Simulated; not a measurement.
Species: C₄H₄N (charge 0, doublet). It need not be the lowest isomer of its formula. 
Geometry from a B3LYP-D3(BJ)/def2-TZVP optimisation:
```xyz
9

C     -1.9008     0.2990     0.0116
C     -1.0596    -0.5546     0.5208
C      0.3959    -0.8212     0.5388
C      1.1372     0.1654    -0.2525
N      1.6729     0.9627    -0.8843
H     -2.9687     0.2302     0.1869
H     -1.5591     1.1237    -0.6169
H      0.6069    -1.8190     0.1430
H      0.7750    -0.8052     1.5647
```
Charge 0, spin multiplicity 2.

Computed values are from the program. Correlated levels leave the core frozen unless marked. UHF or UKS for open shells. No spin-orbit coupling. No relativistic terms. CBS(X,Y): correlation extrapolated as X^-3; Hartree-Fock from the larger set. [CCSD(T)-MP2]/basis is that difference in the basis named.

```yaml
atomisation energy De: 936.1 kcal/mol at RI-MP2/CBS(cc-pVTZ,cc-pVQZ)+[CCSD(T)-MP2]/cc-pVTZ
total_energy: -209.1884 Eh at RI-MP2/CBS(cc-pVTZ,cc-pVQZ)+[CCSD(T)-MP2]/cc-pVTZ
dipole_moment: 3.04 D at CCSD(T)/aug-cc-pVDZ
T1 diagnostic: 0.029 at CCSD/cc-pVTZ
```

The UHF reference is spin-contaminated (<S^2> 0.17 over the pure value in the largest basis).
